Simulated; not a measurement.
ZrCp2(CN)2 (C₁₂H₁₀N₂Zr), relaxed as a singlet with RKS PBE-D4/def2-SVP, starting from the GFN2-xTB geometry. Force threshold 0.03 eV/Å.

In the def2 sets Zr takes a core potential; there is no spin–orbit coupling.

Start:

```xyz
25

Zr    0.310   -0.286    0.223
C    -0.713    0.232   -2.004
C    -0.739   -1.174   -1.869
C     0.599   -1.638   -1.899
C     1.447   -0.519   -2.027
C     0.638    0.643   -2.072
H    -1.576    0.865   -2.181
H    -1.624   -1.801   -1.907
H     0.909   -2.676   -1.929
H     2.520   -0.551   -2.183
H     0.989    1.644   -2.304
C    -0.887    1.860    0.648
C     0.102    1.775    1.654
C    -0.230    0.692    2.501
C    -1.422    0.108    2.018
C    -1.826    0.825    0.868
H    -0.994    2.676   -0.059
H     0.893    2.496    1.833
H     0.284    0.422    3.417
H    -1.994   -0.666    2.519
H    -2.779    0.710    0.361
C     0.132   -2.318    1.057
N     0.001   -3.387    1.477
C     2.425   -0.046    0.788
N     3.535    0.116    1.069
```

```json
{"step": "1", "energy (eV)": "-16838.8006", "largest force component (eV/Å)": "2.147", "SCF passes": "24"}
{"step": "2", "energy (eV)": "-16839.1210", "largest force component (eV/Å)": "0.630", "SCF passes": "30"}
{"step": "3", "energy (eV)": "-16839.2096", "largest force component (eV/Å)": "0.209", "SCF passes": "22"}
{"step": "4", "energy (eV)": "-16839.2173", "largest force component (eV/Å)": "0.074", "SCF passes": "24"}
{"step": "5", "energy (eV)": "-16839.2185", "largest force component (eV/Å)": "0.025", "SCF passes": "24"}
```

Force components are those of the run's own axes.

End:

```xyz
25

Zr    0.2646   -0.2457    0.1880
C    -0.7077    0.2009   -2.0739
C    -0.7249   -1.2139   -1.9070
C     0.6294   -1.6698   -1.8638
C     1.4815   -0.5379   -2.0036
C     0.6562    0.6235   -2.1179
H    -1.5872    0.8499   -2.1649
H    -1.6158   -1.8478   -1.8159
H     0.9507   -2.7093   -1.7290
H     2.5770   -0.5501   -2.0063
H     1.0138    1.6544   -2.2355
C    -0.8930    1.8950    0.7026
C     0.1264    1.7793    1.6907
C    -0.1815    0.6520    2.5105
C    -1.4080    0.0883    2.0513
C    -1.8425    0.8438    0.9226
H    -0.9536    2.6703   -0.0711
H     1.0069    2.4238    1.7932
H     0.4309    0.2742    3.3387
H    -1.9130   -0.7852    2.4785
H    -2.7616    0.6697    0.3491
C    -0.1492   -2.3101    0.9611
N    -0.3337   -3.4026    1.3674
C     2.4047    0.2142    0.6766
N     3.5296    0.4329    0.9585
```

By distances, no bond broke or formed. The bond that changes most is Zr1–C24, from 2.20 to 2.24 Å (atoms count from 1).

No frequencies were taken in this run, so the end may be a saddle point.

Run time 19 s (2 threads of AMD EPYC 7R13 on a shared host and a share (18 GiB) of an NVIDIA H100 80GB HBM3).
